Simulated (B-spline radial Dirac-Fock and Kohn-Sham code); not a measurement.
## X-ray scattering factor of Ds⁸²⁺

System: Ds⁸²⁺, [Ar] 3d10 (predicted ground configuration).

These are calculated numbers from an atomic code on a B-spline grid; the model is relativistic Hartree-Fock (Dirac-Fock) wave functions, averaged over the configuration. f₀ is the Fourier transform of the spherical electron density, S the Waller-Hartree incoherent function, and s = sin θ/λ. The electron scattering factor follows from the Mott-Bethe formula f_e = 0.023934 Å⁻¹·(Z − f₀)/s².

```
s (Å⁻¹)      f₀       S  f_e (Å)
      0  28.000   0.000        –
   0.05  27.995   0.004  785.083
    0.1  27.980   0.017  196.306
   0.15  27.955   0.039   87.274
    0.2  27.921   0.069   49.112
   0.25  27.876   0.107   31.449
    0.3  27.822   0.154   21.854
   0.35  27.758   0.209   16.068
    0.4  27.685   0.272   12.313
   0.45  27.602   0.344    9.739
    0.5  27.510   0.423    7.897
    0.6  27.298   0.604    5.498
    0.7  27.050   0.816    4.052
    0.8  26.768   1.055    3.113
    0.9  26.454   1.320    2.469
      1  26.108   1.610    2.008
    1.1  25.733   1.923    1.667
    1.2  25.331   2.255    1.407
    1.4  24.454   2.972    1.045
    1.6  23.495   3.744    0.809
    1.8  22.471   4.554    0.647
      2  21.401   5.386    0.530
    2.5  18.641   7.478    0.350
      3  15.953   9.467    0.250
    3.5  13.520  11.279    0.189
      4  11.444  12.897    0.147
      5   8.446  15.614    0.097
      6   6.710  17.780    0.069
```

f₀ starts at the number of electrons, 28, and has fallen to half at s ≈ 3.40 Å⁻¹. The sum of ⟨r²⟩ over the electrons is 0.2692 bohr². For an ion f_e diverges as s goes to zero, because of the net charge.
